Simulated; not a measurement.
Input (B3LYP-D3(BJ)/def2-TZVP):

Input:
```yaml
crystal:
  periodic: [false, false, false]
  atoms:
    - {symbol: Zn, position_ang: [0.05478013, -0.04246759, -1.03092601]}
    - {symbol: S, position_ang: [-0.08556288, 0.02249074, 1.01941280]}
basis:
  gaussian:
    orbitals: def2-TZVP
hamiltonian:
  xc: b3lyp
  dispersion: d3bj
relax: {f_tol: 0.002, max_steps: 150}
```

End of the output:

```
the calculation of the forces begins
reference -59256.33780093 eV, -2177.6302487958 hartree; 23, 23 occupied and 62, 62 virtual orbitals, 680 factors
relax step   2: F+E_penalty+E_count = -59256.41334309 eV  Δ(F+E_penalty+E_count) = -3.687e-3 eV  max|allowed force component| = 5.034e-2 eV/Å  Δτ_max = 0.0094 Å  (36 SCF iters, accepted)
these checks for a lower state are left out or cut short: starts, cluster_reference, orbital_swaps, neighbouring_geometries, increment
integrals: 0.03 GiB planned
680 factors; integrals over basis functions are off by at most 3.0e-4 eV
mean field: 0.25 GiB planned
mean field evaluation 32: about -59256.3377 eV, gradient 2.4e-5 eV
mean field -59256.33770095 eV, -2177.6302451216 hartree, gradient 2.4e-5 eV, S^2 0.000000; 0 other end points of the search recorded, 0 dependent functions left out
the calculation of the forces begins
reference -59256.33788073 eV, -2177.6302517285 hartree; 23, 23 occupied and 62, 62 virtual orbitals, 680 factors
relax step   3: F+E_penalty+E_count = -59256.41342685 eV  Δ(F+E_penalty+E_count) = -8.375e-5 eV  max|allowed force component| = 3.432e-3 eV/Å  Δτ_max = 0.0016 Å  (27 SCF iters, accepted)
these checks for a lower state are left out or cut short: starts, cluster_reference, orbital_swaps, neighbouring_geometries, increment
integrals: 0.03 GiB planned
680 factors; integrals over basis functions are off by at most 3.0e-4 eV
mean field: 0.25 GiB planned
mean field -59256.33770104 eV, -2177.6302451250 hartree, gradient 2.1e-5 eV, S^2 0.000000; 0 other end points of the search recorded, 0 dependent functions left out
the calculation of the forces begins
reference -59256.33788083 eV, -2177.6302517320 hartree; 23, 23 occupied and 62, 62 virtual orbitals, 680 factors
relax step   4: F+E_penalty+E_count = -59256.41342724 eV  Δ(F+E_penalty+E_count) = -3.949e-7 eV  max|allowed force component| = 3.300e-5 eV/Å  Δτ_max = 0.0001 Å  (22 SCF iters, accepted)
integrals: 0.03 GiB planned
680 factors; integrals over basis functions are off by at most 3.0e-4 eV
mean field: 0.25 GiB planned
mean field -59256.33770104 eV, -2177.6302451250 hartree, gradient 2.1e-5 eV, S^2 0.000000; 1 other end points of the search recorded, 0 dependent functions left out
the calculation of the forces begins
reference -59256.33788083 eV, -2177.6302517320 hartree; 23, 23 occupied and 62, 62 virtual orbitals, 680 factors
Total energy: -59256.41360703 eV, -2177.6330346185 hartree
Atom 0 at     0.055532    -0.042816    -1.041915 Å, force     0.000002    -0.000001    -0.000033 eV/Å
Atom 1 at    -0.086315     0.022839     1.030402 Å, force    -0.000002     0.000001     0.000033 eV/Å
Dipole moment:     0.072667    -0.033634    -1.061627 e Å
```
